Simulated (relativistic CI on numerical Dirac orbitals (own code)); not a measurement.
**One change at a time: At¹⁶⁺**

Base calculation: Dirac-Coulomb-Breit CI, separate exchange-only KLI orbitals for each configuration, model QED (radiative potential, 1s self-energy scaled to tabulated hydrogen-like ionisation energies), unscaled Slater integrals.

Configuration list (outside the closed core [Kr] 4d10): 4f¹⁴5s²5p⁶5d, 4f¹⁴5s²5p⁶5f, 4f¹⁴5s²5p⁵5d², 4f¹⁴5s²5p⁶6s, 4f¹⁴5s²5p⁶5g, 4f¹⁴5s5p⁶5d², 4f¹⁴5s²5p⁶6p, 4f¹⁴5s²5p⁵5d5f, 4f¹⁴5s²5p⁶6d, 4f¹⁴5s²5p⁵5d5g, 4f¹⁴5s5p⁶5d5f, 4f¹⁴5s²5p⁵5d6s, 4f¹⁴5s²5p⁶7s, 4f¹⁴5s²5p⁶6f, 4f¹⁴5s²5p⁶7p, 4f¹⁴5s²5p⁵5d6p, 4f¹³5s²5p⁶5d², 4f¹⁴5s5p⁶5d5g, 4f¹⁴5s²5p⁶7d, 4f¹⁴5s²5p⁶8s, 4f¹⁴5s²5p⁶8p, 4f¹⁴5p⁶5d³, 4f¹⁴5p⁵5d⁴. Double excitations out of closed p, d and f shells are left out; levels of such configurations are missing from the list, as are those of other unlisted configurations, and high levels can miss mixing partners. These lack a partner that the ground configuration has and come out too high: 4f¹⁴5s²5p⁵5d5f, 4f¹⁴5s²5p⁵5d5g, 4f¹⁴5s²5p⁵5d6s, 4f¹⁴5s²5p⁵5d6p, 4f¹³5s²5p⁶5d².

The lowest level and the first level of each name with at least 55 % of one term (blank where a level has no safe partner in the second run):

```tsv
Level	Base (cm⁻¹)	Shift (cm⁻¹)
4f¹⁴5s²5p⁶5d ²D3/2	0	0
4f¹⁴5s²5p⁶5d ²D5/2	45878	+21
4f¹⁴5s²5p⁵5d² ⁴D°1/2	599407	-8254
4f¹⁴5s²5p⁶6s ²S1/2	617652	
4f¹⁴5s²5p⁵5d² ⁴G°9/2	650626	-5643
4f¹⁴5s²5p⁵5d² ⁴G°11/2	663816	-5061
4f¹⁴5s²5p⁵5d² ²H°11/2	701742	-4988
4f¹⁴5s²5p⁵5d² ²P°1/2	729575	-7685
4f¹⁴5s²5p⁵5d² ²P°3/2	772678	-7112
4f¹⁴5s²5p⁶6p ²P°1/2	796707	
4f¹⁴5s²5p⁶5f ²F°7/2	824546	-4300
4f¹⁴5s²5p⁶6p ²P°3/2	892868	
4f¹⁴5s²5p⁶6d ²D3/2	1161323	
4f¹⁴5s²5p⁶6d ²D5/2	1180752
```

At this charge energies of transitions that change n are usually good to better than 1 %, and those within a shell (Δn = 0) to a few per cent.

**Question.** One thing was changed in a second run, which moved the levels as shown. Which?
A. only the first 3 configurations
B. QED terms removed
C. one mean potential for all configurations
D. Breit term removed

**Answer.** A. Only the first 3 configurations. With fewer configurations the levels that remain lose their mixing partners.

LS names give the leading component of a level, which can be under half, so a name can repeat, a term be missing and a line seem to break the LS rules.

Cost: of two timed runs behind this, the shorter needed 0.26 s of wall time and the longer 2.7 s, on one thread of Arm Neoverse V1. The hosts were shared with other jobs.
